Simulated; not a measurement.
The technetium ion Tc28+, configuration [He] 2s2 2p5 3s2 3p3 4p1 (not the ground configuration). All-electron calculation, non-relativistic Kohn-Sham, LDA (Slater exchange, Perdew-Wang correlation), spin-polarised, spherical densities, point nucleus; open shells are filled with parallel spins first (spin-orbit coupling, left out, can overturn this in heavy ions); relativity is left out, which matters for an element this heavy. Program: a radial shooting solver on a logarithmic mesh with Libxc functionals.

Local quantities along the radius. ELF = 1/(1 + alpha^2) is the electron localisation function; alpha = (tau - tau_W)/tau_unif compares the Pauli kinetic energy density with that of the uniform gas (summed over spins); 4 pi r^2 rho is in e/bohr; r v_xc is r times the local exchange-correlation potential of spin up (hartree bohr).

r (bohr)	ELF	alpha	4 pi r^2 rho	r v_xc
0.001676	1.000	0.01636	1.708	-0.06045
0.00189	1.000	0.01676	2.131	-0.06774
0.002131	1.000	0.01724	2.654	-0.07585
0.002403	1.000	0.01779	3.296	-0.08486
0.002709	1.000	0.01843	4.081	-0.09485
0.00303	1.000	0.01913	4.966	-0.1051
0.003417	1.000	0.02001	6.107	-0.1172
0.003852	1.000	0.02105	7.478	-0.1305
0.004343	1.000	0.02229	9.114	-0.1452
0.004897	0.999	0.02378	11.05	-0.1611
0.005521	0.999	0.02559	13.31	-0.1784
0.006225	0.999	0.02779	15.93	-0.1972
0.007019	0.999	0.03050	18.92	-0.2174
0.007914	0.999	0.03389	22.27	-0.2390
0.008923	0.999	0.03817	25.96	-0.2619
0.01006	0.998	0.04366	29.95	-0.2859
0.01134	0.997	0.05080	34.12	-0.3109
0.01279	0.996	0.06026	38.34	-0.3366
0.01442	0.995	0.07304	42.43	-0.3626
0.01626	0.992	0.09065	46.17	-0.3886
0.01833	0.987	0.1154	49.31	-0.4139
0.0205	0.978	0.1483	51.48	-0.4365
0.02312	0.962	0.1994	52.79	-0.4591
0.02607	0.929	0.2756	52.93	-0.4796
0.02939	0.868	0.3897	51.88	-0.4978
0.03314	0.762	0.5587	49.86	-0.5141
0.03736	0.612	0.7969	47.23	-0.5294
0.04212	0.454	1.097	44.57	-0.5455
0.0475	0.339	1.397	42.55	-0.5651
0.05355	0.287	1.574	41.80	-0.5911
0.06038	0.300	1.527	42.75	-0.6252
0.06808	0.376	1.288	45.41	-0.6673
0.07676	0.504	0.9922	49.23	-0.7144
0.08654	0.643	0.7457	53.19	-0.7618
0.09758	0.748	0.5806	55.90	-0.8034
0.11	0.806	0.4903	56.05	-0.8335
0.124	0.820	0.4684	52.84	-0.8470
0.1387	0.785	0.5236	46.93	-0.8424
0.1564	0.656	0.7248	38.55	-0.8207
0.1764	0.410	1.200	29.96	-0.7905
0.1989	0.206	1.963	23.16	-0.7708
0.2242	0.153	2.357	19.43	-0.7825
0.2528	0.234	1.812	18.62	-0.8288
0.285	0.472	1.057	19.33	-0.8887
0.3214	0.716	0.6299	19.61	-0.9352
0.3624	0.805	0.4919	18.10	-0.9493
0.4086	0.756	0.5684	14.77	-0.9245
0.4606	0.536	0.9307	10.66	-0.8675
0.5194	0.254	1.714	7.097	-0.7982
0.5856	0.138	2.496	4.721	-0.7412
0.6603	0.152	2.359	3.351	-0.7048
0.7444	0.245	1.754	2.439	-0.6718
0.8394	0.325	1.442	1.630	-0.6190
0.9388	0.299	1.533	0.9565	-0.5436
1.059	0.179	2.140	0.4336	-0.4405
1.193	0.065	3.807	0.1513	-0.3289
1.346	0.014	8.465	0.03945	-0.2246
1.517	0.002	23.59	0.007457	-0.1391
1.711	0.000	83.67	0.0009873	-0.07739

On this mesh the ELF has minima near r = 0.054, 0.22, 0.59 bohr, which separate the shells, and maxima near 0.12 (0.82), 0.36 (0.81), 0.84 (0.32).

The run behind this needed 0.08 s on one thread (processor not recorded).
